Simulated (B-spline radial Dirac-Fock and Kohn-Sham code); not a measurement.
Z = 85 (astatine), transition energy 179 keV. The computed values come from an atomic code on a B-spline grid: a Dirac-Hartree-Slater potential of the neutral atom with a Latter tail (no hole, which puts coefficients of high multipoles low close above an edge), finite nucleus with surface currents. Subshells that would emit electrons below 1 keV are left out.

Task: A pure transition shows α(K) = 57.7, L1/L2 = 4.04 and L1/L3 = 0.579. What is its multipolarity?
A. M3
B. E3
C. M2
D. E4
E. M4
F. E1
G. E2
H. M1

Result: E. For comparison, α(K), L1/L2, L1/L3 are E1 0.0883, 3.26, 3.90; E2 0.208, 0.147, 0.248; E3 0.481, 0.0709, 0.148; E4 1.18, 0.0633, 0.146; M1 1.89, 8.95, 138; M2 8.13, 7.13, 6.96; M3 22.4, 5.19, 1.37.
